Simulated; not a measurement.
Species: Ti II. Configuration: [Ar] 3d2 5s1 (not the ground configuration).

Calculated with a radial shooting solver on a logarithmic mesh with Libxc functionals: Dirac Kohn-Sham, BLYP, spin-unpolarised, spherical densities, point nucleus; open shells fill j = l - 1/2 first.

Energy parts (eV):
part                      energy
total                 -23219.399
kinetic                23447.480
electron-nucleus      -55001.122
Hartree                 9476.149
exchange-correlation   -1141.906

Orbitals (lengths in bohr, moments of r in powers of bohr; r(90%) holds 90 % of the orbital's charge):
[
 {"orbital": "1s1/2", "occ.": "2", "eigenvalue (eV)": "-4881.608", "<r>": "0.06958", "r(90%)": "0.124", "<1/r>": "21.81"},
 {"orbital": "2s1/2", "occ.": "2", "eigenvalue (eV)": "-548.0668", "<r>": "0.3249", "r(90%)": "0.505", "<1/r>": "4.558"},
 {"orbital": "2p1/2", "occ.": "2", "eigenvalue (eV)": "-459.4837", "<r>": "0.2881", "r(90%)": "0.474", "<1/r>": "4.493"},
 {"orbital": "2p3/2", "occ.": "4", "eigenvalue (eV)": "-453.7018", "<r>": "0.2908", "r(90%)": "0.478", "<1/r>": "4.435"},
 {"orbital": "3s1/2", "occ.": "2", "eigenvalue (eV)": "-73.7036", "<r>": "1.007", "r(90%)": "1.51", "<1/r>": "1.399"},
 {"orbital": "3p1/2", "occ.": "2", "eigenvalue (eV)": "-50.4382", "<r>": "1.079", "r(90%)": "1.66", "<1/r>": "1.274"},
 {"orbital": "3p3/2", "occ.": "4", "eigenvalue (eV)": "-49.7753", "<r>": "1.087", "r(90%)": "1.68", "<1/r>": "1.262"},
 {"orbital": "3d3/2", "occ.": "2", "eigenvalue (eV)": "-15.1143", "<r>": "1.447", "r(90%)": "2.48", "<1/r>": "0.9190"},
 {"orbital": "3d5/2", "occ.": "0", "eigenvalue (eV)": "-15.0632", "<r>": "1.450", "r(90%)": "2.48", "<1/r>": "0.9165"},
 {"orbital": "4s1/2", "occ.": "0", "eigenvalue (eV)": "-12.6482", "<r>": "2.964", "r(90%)": "4.37", "<1/r>": "0.4462"},
 {"orbital": "4p1/2", "occ.": "0", "eigenvalue (eV)": "-8.3468", "<r>": "3.697", "r(90%)": "5.69", "<1/r>": "0.3596"},
 {"orbital": "4p3/2", "occ.": "0", "eigenvalue (eV)": "-8.2849", "<r>": "3.724", "r(90%)": "5.73", "<1/r>": "0.3569"},
 {"orbital": "5s1/2", "occ.": "1", "eigenvalue (eV)": "-4.7869", "<r>": "6.849", "r(90%)": "9.54", "<1/r>": "0.1872"}
]

The highest occupied level is 5s1/2 at -4.787 eV. The configuration is held as typed, so some empty levels lie below it. The density falls to 0.001 e/bohr^3 at r = 3.21 bohr. Summed over all electrons, <r^2> = 68.81 bohr^2, which gives a Langevin (diamagnetic) susceptibility term of -54.5 x 10^-6 cm^3/mol.

The run behind this took 0.11 s on one thread (processor not recorded).
